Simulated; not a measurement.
Results of the Gaussian-basis code of the program.

C₃H₇AlS (`C=[C]([AlH2])SC`). Charge 0, multiplicity 1. Geometry: relaxed with PBE0-D4/def2-TZVP. It is one conformer, not always the lowest.

```xyz
12

C    -0.317    1.942   -0.891
C    -0.089    0.712   -0.397
Al   -0.738    0.514    1.428
S     0.712   -0.466   -1.406
C     0.802   -1.922   -0.359
H    -0.027    2.246   -1.896
H    -0.813    2.697   -0.289
H    -0.614   -0.821    2.275
H    -1.421    1.811    2.031
H     1.300   -2.688   -0.955
H    -0.189   -2.285   -0.083
H     1.392   -1.740    0.540
```

(1) What is the dipole moment at PBE/def2-TZVPP? (An estimate is asked.)

(2) And with r2SCAN, B3LYP, ωB97M-V? (Best estimate.)

(3) Give the Mulliken charges with PBE, r2SCAN, B3LYP in def2-TZVPP. (Estimate.)

## Answers

(1) The calculation gave: 0.89 D, with components (0.08, -0.75, 0.47) D in this frame, pointing from negative to positive charge.

(2) The calculation gave: r2SCAN 0.93 D, B3LYP 0.90 D, ωB97M-V 0.90 D.

(3) The calculation gave: 
```json
{"atom": "C1", "PBE": "-0.21", "r2SCAN": "-0.17", "B3LYP": "-0.23"}
{"atom": "C2", "PBE": "-0.07", "r2SCAN": "-0.17", "B3LYP": "-0.10"}
{"atom": "Al3", "PBE": "0.29", "r2SCAN": "0.45", "B3LYP": "0.37"}
{"atom": "S4", "PBE": "-0.06", "r2SCAN": "-0.05", "B3LYP": "-0.04"}
{"atom": "C5", "PBE": "-0.27", "r2SCAN": "-0.16", "B3LYP": "-0.29"}
{"atom": "H6", "PBE": "0.08", "r2SCAN": "0.06", "B3LYP": "0.09"}
{"atom": "H7", "PBE": "0.11", "r2SCAN": "0.10", "B3LYP": "0.12"}
{"atom": "H8", "PBE": "-0.11", "r2SCAN": "-0.15", "B3LYP": "-0.13"}
{"atom": "H9", "PBE": "-0.11", "r2SCAN": "-0.15", "B3LYP": "-0.14"}
{"atom": "H10", "PBE": "0.12", "r2SCAN": "0.08", "B3LYP": "0.12"}
{"atom": "H11", "PBE": "0.12", "r2SCAN": "0.08", "B3LYP": "0.12"}
{"atom": "H12", "PBE": "0.12", "r2SCAN": "0.08", "B3LYP": "0.12"}
```

B3LYP here is the variant with VWN-RPA as its local correlation; programs differ in this.

Wall times of runs on this molecule (12 atoms): PBE0-D4/def2-TZVPP single point, 3.9 s; B97M-V/def2-TZVPP single point, 12 s; wB97M-V/def2-TZVPP single point, 14 s; PBE0-D4/def2-TZVP relaxation, 60 s; PBE0-D4/def2-TZVP vibrational analysis, 3.4 min. They ran on 4 threads of Arm Neoverse V1 (where recorded). Some hosts were shared, and the program was a development build.
